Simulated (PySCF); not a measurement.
Isomers C3H7NO2Si2:

A. `CC1=N[SiH2]O[SiH2]C1=O`
B. `C[Si@]([SiH3])(C#N)OC=O`
C. SMILES [SiH3]O[C@](C#N)([SiH3])C=O
D. SMILES N1=C(C)C(=O)[Si@@H]1O[SiH3]

Spectrum 1. ¹H NMR (500 MHz, computed): δ 9.65 (s, 1H), 5.15 (s, 3H), 4.26 (s, 3H). ¹³C{¹H} NMR (computed): δ 201.4 (CH), 118.3 (C), 71.0 (C).

Spectrum 2. ¹H NMR (500 MHz, computed): δ 8.14 (s, 1H), 3.91 (s, 3H), 0.76 (s, 3H). ¹³C{¹H} NMR (computed): δ 166.9 (CH), 125.5 (C), 3.6 (CH3).

Spectrum 3. ¹H NMR (500 MHz, computed): δ 5.44 (s, 1H), 5.22 (s, 3H), 2.56 (s, 3H). ¹³C{¹H} NMR (computed): δ 216.8 (C), 210.1 (C), 19.7 (CH3).

Spectrum 4. ¹H NMR (500 MHz, computed): δ 5.40 (s, 2H), 5.22 (s, 2H), 2.43 (s, 3H). ¹³C{¹H} NMR (computed): δ 240.1 (C), 195.0 (C), 28.0 (CH3).

- GFN2-xTB geometry
- GIAO PBE0/pcSseg-1 shieldings
- run in PySCF
- single conformer, no relativistic terms, in vacuum, averaged over atoms made equivalent by symmetry, fast rotation or ring inversion

Scale: ¹H and ¹³C against TMS (reference shieldings calculated alike). Where no couplings were computed, multiplicities follow the n + 1 count of equivalent neighbours, and m marks all less simple cases (inequivalent or close neighbours, rings, F or P nearby). Shifts are as computed. Against solution values, carbons near 30 ppm lie about +3 ppm off and those near 130 ppm about +5 ppm. Of 1309 compounds with measured shifts, 239 miss one by over three times the rms of a fit or turn the order of signals round; such compounds aren't used in these exercises.

Question: Which spectrum belongs to which compound?

Answer: 1–C, 2–B, 3–D, 4–A.

- Spectrum 1 (C): 3 ¹³C signals; δC 201.4 is an aldehyde carbonyl carbon; δC 118.3 is a nitrile carbon.
- Spectrum 2 (B): 3 ¹³C signals; δC 125.5 is a nitrile carbon; δC 3.6 is a methyl carbon bonded to Si.
- Spectrum 3 (D): 3 ¹³C signals; δC 19.7 is a methyl carbon; δC 216.8 is a carbonyl carbon.
- Spectrum 4 (A): 3 ¹³C signals; δC 28.0 is a methyl carbon; δC 240.1 is a carbonyl carbon.

Run times: 4 timed runs behind this (PBE0/pcSseg-1 NMR shielding; inputs of 15 atoms) took 53 to 76 s of wall time each, on one thread of Arm Neoverse N1. The hosts were shared with other jobs, which can slow a run.
